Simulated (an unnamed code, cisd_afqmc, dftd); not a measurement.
Reaction: BrCl (SMILES ClBr) → Cl (doublet) + Br (doublet) (the Br-Cl bond breaks)
Each species at its own B3LYP-D3(BJ)/def2-TZVP minimum (unnamed code).

Wanted: bond dissociation energy (enthalpy at 298 K, B3LYP-D3(BJ) rigid-rotor harmonic-oscillator terms), in kcal/mol. UHF or UKS for unpaired electrons; spin-orbit terms are left out. Cores are frozen in correlated methods (noble-gas shells, and filled d and f shells in the p block). No relativity. AFQMC is phaseless with a CISD trial state; ± is one standard error, without the phaseless bias. Outlying blocks are dropped, and bars are widened where a walk drifts. Over all cases where full CI ran beside it in this data, AFQMC minus full CI had a median of +0.1 mEh and passed +0.4 mEh in a tenth of the cases. CBS(X,Y): correlation extrapolated as X^-3, Hartree-Fock from the larger set. A bracket is a step between two methods taken in the basis named. Double hybrids freeze cores in their MP2 part. Spin-orbit terms, left out, reach several kcal/mol for Br and I, and more for heavier atoms.

From measured enthalpies of formation at 298 K: 52.3 kcal/mol (Active Thermochemical Tables 1.112 (ions: stationary electron), as tabulated in the package chemicals). The calculations leave out spin-orbit terms.

```json
[
 {"level": "PBE-D3(BJ)/def2-TZVPD", "program": "unnamed code + dftd3", "bond dissociation energy (kcal/mol)": "62.7", "error against that value": "10.4"},
 {"level": "PBE-D4/def2-TZVPD", "program": "unnamed code + dftd4", "bond dissociation energy (kcal/mol)": "62.8", "error against that value": "10.5"},
 {"level": "r2SCAN/def2-TZVPD", "program": "unnamed code", "bond dissociation energy (kcal/mol)": "56.7", "error against that value": "4.4"},
 {"level": "B3LYP/def2-TZVPD", "program": "unnamed code", "bond dissociation energy (kcal/mol)": "52.6", "error against that value": "0.3"},
 {"level": "wB97X-V/def2-TZVPD", "program": "unnamed code", "bond dissociation energy (kcal/mol)": "54.5", "error against that value": "2.2"},
 {"level": "wB97M-V/def2-TZVPD", "program": "unnamed code", "bond dissociation energy (kcal/mol)": "55.0", "error against that value": "2.7"},
 {"level": "B2PLYP/def2-TZVPD", "program": "unnamed code", "bond dissociation energy (kcal/mol)": "52.3", "error against that value": "0.0"},
 {"level": "B2GP-PLYP-D4/def2-TZVPD", "program": "unnamed code + dftd4", "bond dissociation energy (kcal/mol)": "51.8", "error against that value": "-0.5"},
 {"level": "B2GP-PLYP/def2-TZVPD", "program": "unnamed code", "bond dissociation energy (kcal/mol)": "51.5", "error against that value": "-0.8"},
 {"level": "CCSD/CBS(def2-TZVPP,def2-QZVPP)", "program": "unnamed code", "bond dissociation energy (kcal/mol)": "51.2", "error against that value": "-1.1"},
 {"level": "CCSD(T)/def2-TZVPP", "program": "unnamed code", "bond dissociation energy (kcal/mol)": "50.0", "error against that value": "-2.3"},
 {"level": "CCSDT(Q)/def2-TZVPP", "program": "unnamed code", "bond dissociation energy (kcal/mol)": "50.2", "error against that value": "-2.1"},
 {"level": "CCSD(T)/CBS(def2-TZVPP,def2-QZVPP) + [AFQMC/CISD - CCSD(T)]/def2-TZVPP", "program": "unnamed code + cisd_afqmc", "bond dissociation energy (kcal/mol)": "56.1 ± 0.3", "error against that value": "3.8"},
 {"level": "CCSD(T)/CBS(def2-TZVPP,def2-QZVPP) + [CCSDT(Q) - CCSD(T)]/def2-TZVPP + [CCSDTQ - CCSDT(Q)]/def2-SVP", "program": "unnamed code", "bond dissociation energy (kcal/mol)": "55.9", "error against that value": "3.6"}
]
```

The highest level lies 3.6 kcal/mol above the tabulated value, mainly because spin-orbit coupling is left out: it lowers the free Br and Cl atoms by several kcal/mol together and barely affects closed-shell BrCl. Every row carries this offset, so the near-zero errors of B2PLYP and B3LYP come from cancellation with the missing term.
